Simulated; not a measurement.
All-electron atom: Cm+ in [Xe] 4f14 5d10 5f7 6s1.5 6p6 7s2 6f0.5 (fractional occupations, a model configuration).

Calculated with a radial shooting solver on a logarithmic mesh with Libxc functionals: scalar-relativistic Kohn-Sham, OLYP, spin-polarised, spherical densities, finite nucleus; open shells are filled with parallel spins first (spin-orbit coupling, left out, can overturn this in heavy ions); Fermi nuclear charge, rms radius 5.8153 fm.

Energy parts (hartree):
| part | energy |
|---|---|
| total | -31208.0930 |
| kinetic | 37340.5729 |
| electron-nucleus | -79527.0515 |
| Hartree | 11498.1844 |
| exchange-correlation | -519.7987 |

Orbitals (lengths in bohr, moments of r in powers of bohr; <r^-3> diverges for s and p1/2):
orbital,occ.,eigenvalue (hartree),<r^-3>,<r^4>,<r>
1s up,1,-4729.693,-,1.558e-07,0.01281
1s down,1,-4729.691,-,1.558e-07,0.01281
2s up,1,-900.0139,-,0.00002087,0.05371
2s down,1,-900.0115,-,0.00002087,0.05371
2p up,3,-736.7670,57030,0.00001984,0.05065
2p down,3,-736.7647,57030,0.00001984,0.05065
3s up,1,-230.9107,-,0.0007339,0.1387
3s down,1,-230.8767,-,0.0007337,0.1387
3p up,3,-186.0298,14070,0.0009039,0.1439
3p down,3,-185.9941,14070,0.0009037,0.1439
3d up,5,-149.5275,1503,0.0007013,0.1311
3d down,5,-149.4991,1504,0.0007011,0.1311
4s up,1,-60.76103,-,0.01449,0.2988
4s down,1,-60.73722,-,0.01449,0.2989
4p up,3,-46.11147,3789,0.02054,0.3237
4p down,3,-46.09033,3787,0.02052,0.3236
4d up,5,-32.22779,372.2,0.02544,0.3349
4d down,5,-32.20415,372.1,0.02539,0.3348
4f up,7,-17.83097,84.80,0.02729,0.3271
4f down,7,-17.79597,84.80,0.02717,0.3270
5s up,1,-14.25746,-,0.2476,0.6138
5s down,1,-14.15082,-,0.2446,0.6120
5p up,3,-9.63668,938.8,0.4129,0.6930
5p down,3,-9.50039,949.5,0.4065,0.6903
5d up,5,-5.00104,76.51,0.8103,0.8049
5d down,5,-4.83382,77.75,0.7992,0.8010
6s up,1,-2.58980,-,5.492,1.328
6s down,0.5,-2.41292,-,5.898,1.348
6p up,3,-1.44572,161.5,12.92,1.625
6p down,3,-1.32045,147.1,14.75,1.673
5f up,7,-0.78730,8.963,5.358,1.172
7s up,1,-0.46071,-,209.2,3.275
7s down,1,-0.44540,-,239.4,3.374
6f up,0.5,-0.07455,0.02652,17500,9.756

The highest occupied level is 6f up at -2.029 eV. Summed over all electrons, <r^2> = 126.9 bohr^2, which gives a Langevin (diamagnetic) susceptibility term of -100 x 10^-6 cm^3/mol. Spin moment in Bohr magnetons: 8.

Empty levels of this run are not shown, since the potential may be unsettled where no density lies.

The calculation behind this needed 0.76 s on one thread (processor not recorded).
